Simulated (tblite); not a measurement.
Isomers of C3H14FNSi3. Computed values, GFN2-xTB/tblite, gas phase, harmonic and unscaled. Against measured fundamentals such values can be off by several per cent, at times by over 20. Modes of hydrogen on silicon can be 10 to 20 % off. One conformer each.

Electronic energies: GFN2-xTB at the same geometries; isomer energies are rough at this level and their order can be wrong.

```
                        SMILES  electronic energy, lowest = 0 (kJ/mol)
   CC(C)(N[SiH3])[SiH2][SiH2]F                                     0.0
CN[C@](C)([SiH3])[SiH2][SiH2]F                                   121.6
 C[C@H](N)C[SiH2][SiH2][SiH2]F                                   114.7
```

Problem. How do GFN2-xTB zero-point energies change the relative energies?

Solution. 
| SMILES | ZPE (kJ/mol) | of it from modes above 1550 cm⁻¹ | electronic (kJ/mol) | with ZPE, lowest = 0 (kJ/mol) | lowest mode (cm⁻¹) | rings |
| --- | --- | --- | --- | --- | --- | --- |
| CC(C)(N[SiH3])[SiH2][SiH2]F | 414.4 | 220.9 | 0.0 | 0.0 | 9 | 0 |
| C[C@H](N)C[SiH2][SiH2][SiH2]F | 424.9 | 225.7 | 114.7 | 125.3 | 35 | 0 |
| CN[C@](C)([SiH3])[SiH2][SiH2]F | 413.8 | 219.9 | 121.6 | 121.0 | 21 | 0 |

The zero-point energies span 11.1 kJ/mol, from `CN[C@](C)([SiH3])[SiH2][SiH2]F` to `C[C@H](N)C[SiH2][SiH2][SiH2]F`. The lowest isomer stays, but the order above it changes.

Time and hardware: 3 timed runs behind this (GFN2-xTB harmonic vibrations; inputs of 22 atoms) took 1.2 to 2 s of wall time each, on one thread of Arm Neoverse N1 or Arm Neoverse V1. The hosts were shared, so the times are rough.
